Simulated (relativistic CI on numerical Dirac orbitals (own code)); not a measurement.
**Energy levels of Rn84+**

These numbers are calculated, not measured: Dirac-Coulomb-Breit CI, orbitals from a KLI potential per configuration, model QED, unscaled Slater integrals (own radial code, finite nucleus).

CI space: 1s2, 1s 2s, 1s 2p, 1s 3s, 1s 3p, 1s 3d, 1s 4s, 1s 4p, 1s 4d, 1s 4f, 1s 5s, 1s 5p, 1s 5d, 1s 5f, 1s 5g, 1s 6s, 1s 6p, 1s 6d, 2s2. Levels of other configurations are missing.

```csv
No.,Configuration,Term,J,E (10³ cm⁻¹),%,Next component (%),Landé g,Lifetime (s)
1,1s2,1S,0,0,100,,,
2,1s 2s,3S,1,663871,100,,1.818,1.79e-14
3,1s 2p,3P°,1,664987,67,33 1P°,1.151,4.38e-17
4,1s 2s,1S,0,665607,100,,,
5,1s 2p,3P°,0,665639,100,,,
6,1s 2p,3P°,2,690480,100,,1.388,6.32e-15
7,1s 2p,1P°,1,690960,67,33 3P°,1.173,2.52e-17
8,1s 3s,3S,1,794935,100,,1.839,1.38e-15
9,1s 3p,3P°,1,795224,67,33 1P°,1.173,1.45e-16
10,1s 3p,3P°,0,795391,100,,,6.28e-16
11,1s 3s,1S,0,795396,100,,,1.46e-15
12,1s 3p,3P°,2,802824,100,,1.410,1.01e-15
13,1s 3d,3D,2,802898,60,40 1D,1.009,2.47e-16
14,1s 3d,3D,1,802953,100,,0.543,2.58e-16
15,1s 3p,1P°,1,802973,67,33 3P°,1.209,8.13e-17
16,1s 3d,3D,3,804925,100,,1.266,2.98e-16
17,1s 3d,1D,2,804961,60,40 3D,1.090,2.83e-16
18,1s 4s,3S,1,839544,100,,1.846,2.12e-15
19,1s 4p,3P°,1,839658,67,33 1P°,1.180,3.41e-16
20,1s 4p,3P°,0,839724,100,,,1.10e-15
21,1s 4s,1S,0,839728,100,,,2.20e-15
22,1s 4p,3P°,2,842831,100,,1.418,1.65e-15
23,1s 4d,3D,2,842863,60,40 1D,1.017,5.58e-16
24,1s 4d,3D,1,842886,100,,0.556,5.87e-16
25,1s 4p,1P°,1,842894,67,33 3P°,1.222,1.89e-16
26,1s 4d,3D,3,843725,100,,1.275,6.88e-16
27,1s 4f,3F°,3,843726,57,43 1F°,0.988,1.29e-15
28,1s 4f,3F°,2,843736,100,,0.700,1.29e-15
29,1s 4d,1D,2,843740,60,40 3D,1.101,6.42e-16
30,1s 4f,3F°,4,844138,100,,1.203,1.35e-15
```

Energies count from the lowest computed level; ° marks odd parity; lifetimes are radiative, by E1, M1, E2, M2 decay to levels of this space only; some are left blank where a channel outside the calculation adds to the decay or the decay crosses a small, uncertain gap.

The mean weight of the leading LS term, summed over parents, in these 30 levels is 87 %, and that of the leading jj configuration (from the same eigenvectors) 100 %, so jj coupling describes them better and the LS labels are nominal.

At this charge energies of transitions that change n are usually good to better than 1 %, and those within a shell (Δn = 0) to a few per cent.

LS names give the leading component of a level, which can be under half, so a name can repeat, a term be missing and a line seem to break the LS rules.

A run of the calculation behind this took 2.4 s (wall time) on one thread (processor not recorded).
